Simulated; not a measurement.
Results of a calculation; reference values are marked as such.
Species: the iron ion Fe4+. Configuration: [Ar] 3d3 4p1 (not the ground configuration).

Level of theory: scalar-relativistic Kohn-Sham, r2SCAN, spin-polarised, spherical densities, finite nucleus; open shells are filled with parallel spins first; meta-GGA in the generalised Kohn-Sham scheme; Fermi nuclear charge, rms radius 3.7377 fm (a radial shooting solver on a logarithmic mesh with Libxc functionals).

Energy parts (eV):
total: -34491.843
kinetic: 34911.441
electron-nucleus: -80938.924
Hartree: 12996.055
exchange-correlation: -1460.415

Orbitals (lengths in bohr, moments of r in powers of bohr; <r^-3> diverges for s and p1/2; r(max) is where P^2 peaks):
\begin{tabular}{lrrrrr}
orbital & occ. & eigenvalue (eV) & r(max) & <r^-3> & <r^2> \\ \hline
1s up & 1 & -7095.788 & 0.03827 & - & 0.004600 \\
1s down & 1 & -7095.691 & 0.03827 & - & 0.004600 \\
2s up & 1 & -904.7952 & 0.2222 & - & 0.08393 \\
2s down & 1 & -902.1567 & 0.2220 & - & 0.08354 \\
2p up & 3 & -780.2838 & 0.1801 & 480.0 & 0.06824 \\
2p down & 3 & -778.2040 & 0.1799 & 482.0 & 0.06784 \\
3s up & 1 & -168.3562 & 0.6902 & - & 0.7032 \\
3s down & 1 & -162.7588 & 0.6924 & - & 0.7124 \\
3p up & 3 & -132.1359 & 0.6981 & 66.12 & 0.7690 \\
3p down & 3 & -126.5222 & 0.7014 & 64.56 & 0.7797 \\
3d up & 3 & -75.1437 & 0.6608 & 6.872 & 0.9281 \\
3d down & 0 & -69.1787 & 0.6676 & 6.785 & 0.9422 \\
4s up & 0 & -48.3225 & 1.856 & - & 4.616 \\
4p up & 1 & -39.4317 & 2.044 & 9.924 & 5.613 \\
4d up & 0 & -26.4101 & 2.474 & 1.015 & 8.369 \\
\end{tabular}

The highest occupied level is 4p up at -39.432 eV. The configuration is held as typed, so some empty levels lie below it. The spin density at the nucleus is -0.586 e/bohr^3 (1s -0.123, 2s -2.688, 3s 2.225).

Run on one thread of a shared host, so times are rough (Arm Neoverse N1): 0.19 s of CPU time, 0.19 s wall, 12 iterations on 2189 mesh points.
